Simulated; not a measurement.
Isomers of CH5FOSi2, relaxed with PBE0-D4/def2-TZVP; electronic energies, one conformer each and not always the lowest. Functionals use def2-TZVPP; CBS adds triple-zeta CCSD(T) − MP2 to the MP2 limit of def2-TZVPP and def2-QZVPP.

(1) Order them by energy at frozen-core CCSD(T)/CBS, lowest first. (An estimate is asked.)
A. `FC1O[SiH2][SiH2]1`
B. `F[C@H]1O[Si@H]1[SiH3]`
C. `FC1([SiH3])O[SiH2]1`
D. `O[Si]1(F)C[SiH2]1`
E. `O=C[SiH](F)[SiH3]`
F. `F[SiH]1C[SiH2]O1`
G. `OC1(F)[SiH2][SiH2]1`
H. `F[Si@@H]1O[C@H]1[SiH3]`

(2) How do B3LYP-D4, ωB97M-V, MP2/CBS(def2), r2SCAN-D4 place them (kcal/mol, against `F[SiH]1C[SiH2]O1`)? (Estimate.)

Answers

(1) F (0.0 kcal/mol), D (51.5 kcal/mol), H (74.2 kcal/mol), E (85.9 kcal/mol), A (107.2 kcal/mol), B (123.4 kcal/mol), C (127.4 kcal/mol), G (151.1 kcal/mol).

(2) The calculation gave: 
```tsv
isomer	B3LYP-D4	ωB97M-V	MP2/CBS(def2)	r2SCAN-D4
`FC1([SiH3])O[SiH2]1`	121.2	125.0	132.5	123.1
`F[Si@@H]1O[C@H]1[SiH3]`	71.1	73.9	76.5	72.7
`FC1O[SiH2][SiH2]1`	101.7	105.2	113.1	103.8
`O=C[SiH](F)[SiH3]`	79.0	86.2	92.5	84.4
`F[C@H]1O[Si@H]1[SiH3]`	116.9	121.7	129.6	117.8
`O[Si]1(F)C[SiH2]1`	49.5	51.7	53.5	49.0
`OC1(F)[SiH2][SiH2]1`	144.4	148.6	158.3	145.1
```

B3LYP here is the variant with VWN-RPA as its local correlation; programs differ in this.

Wall times of runs on species here (10 atoms): PBE0-D4/def2-TZVPP single point (8 runs), 2 to 12 s each; PBE0-D4/def2-TZVP vibrational analysis (2 runs), 95 s to 4.6 min each. They ran on 4 threads of various Arm Neoverse and Intel Xeon processors (where recorded). Some hosts were shared, so the times are rough. The program was a development build.
